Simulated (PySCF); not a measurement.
Job file and geometry (Å, from GFN2-xTB) of an NMR shielding run on SMILES O(C(=C)[Se]C)C, C₄H₈OSe, GIAO PBE0/pcSseg-1 NMR shielding, non-relativistic, gas phase in PySCF 2.14.0, density-fitted response routines; density fitting, a coarse starting grid and PySCF grid level 2 are the driver's defaults:

```
$ OMP_NUM_THREADS=1 python probes_run.py task.json out

{"job": {"kind": "nmr", "xc": "PBE0", "basis": "pcSseg-1"}, "charge": 0, "multiplicity": 1}
C     -0.844123     1.357055    -1.286837
C     -0.074093     0.694493    -0.433761
O     -0.412130    -0.280161     0.436945
C     -1.765621    -0.666726     0.489522
Se     1.796337     1.082037    -0.258233
C      2.396335    -0.572248     0.585746
H     -1.901624     1.187335    -1.379985
H     -0.406808     2.108009    -1.919232
H     -1.826292    -1.446795     1.246400
H     -2.403352     0.175515     0.774624
H     -2.099153    -1.062595    -0.474641
H      1.921594    -0.673653     1.556607
H      2.143803    -1.412530    -0.054634
H      3.474449    -0.490208     0.695313
```

**Question.** Write the output of this run.

**Answer.** 
```
coarse grid: 53008 points
cycle   1  E = -2633.0676166886  dE = -3.441e-01  |g| = 8.364e-01  |ddm| = 3.431e+00
cycle   2  E = -2633.0350942903  dE =  3.252e-02  |g| = 7.881e-01  |ddm| = 8.699e-01
cycle   3  E = -2633.1256110501  dE = -9.052e-02  |g| = 2.041e-01  |ddm| = 6.233e-01
cycle   4  E = -2633.1331758383  dE = -7.565e-03  |g| = 4.551e-02  |ddm| = 1.560e-01
cycle   5  E = -2633.1335092874  dE = -3.334e-04  |g| = 1.455e-02  |ddm| = 4.610e-02
cycle   6  E = -2633.1335652125  dE = -5.593e-05  |g| = 3.309e-03  |ddm| = 1.721e-02
cycle   7  E = -2633.1335673396  dE = -2.127e-06  |g| = 1.558e-03  |ddm| = 4.008e-03
final grid: 112096 points
cycle   8  E = -2633.1335799419  dE =  1.141e-06  |g| = 2.705e-03  |ddm| = 4.019e-03
cycle   9  E = -2633.1335760453  dE =  3.897e-06  |g| = 4.887e-03  |ddm| = 6.488e-03
cycle  10  E = -2633.1335816992  dE = -5.654e-06  |g| = 2.913e-04  |ddm| = 4.126e-03
cycle  11  E = -2633.1335817219  dE = -2.266e-08  |g| = 3.109e-05  |ddm| = 2.971e-04
cycle  12  E = -2633.1335817220  dE = -1.255e-10  |g| = 9.879e-06  |ddm| = 2.919e-05
converged SCF energy = -2633.1335817220

GIAO shielding tensors (ppm)
atom      isotropic    diamagn.    paramagn.     s11        s22        s33       span
  0 C      104.290     256.109    -151.819     14.269    128.333    170.267    155.998
  1 C       15.266     251.420    -236.154    -78.954     40.618     84.135    163.089
  2 O      210.887     401.647    -190.760    110.939    229.975    291.747    180.808
  3 C      129.982     245.585    -115.603     97.311    111.098    181.537     84.226
  4 Se    1509.224    2997.510   -1488.286   1085.398   1280.522   2161.751   1076.354
  5 C      172.260     247.564     -75.304    155.423    175.702    185.657     30.234
  6 H       27.465      31.576      -4.111     23.704     25.077     33.613      9.909
  7 H       27.473      30.883      -3.409     23.979     26.256     32.185      8.206
  8 H       27.633      29.349      -1.717     23.340     25.891     33.668     10.328
  9 H       28.135      29.659      -1.525     24.754     25.306     34.344      9.589
 10 H       28.093      30.106      -2.013     24.732     25.277     34.270      9.537
 11 H       29.145      30.323      -1.178     23.337     27.354     36.744     13.407
 12 H       29.399      30.195      -0.796     23.915     26.954     37.327     13.412
 13 H       30.307      28.132       2.175     24.739     26.888     39.293     14.554
```

Relativistic effects, spin–orbit coupling among them, are left out; they matter for Se and for the light atoms bonded to it.

Size and cost of the density-fitted run: 166 basis functions, 18 s wall time on 1 thread of an Arm Neoverse V2, shared host; peak memory 0.72 GiB.
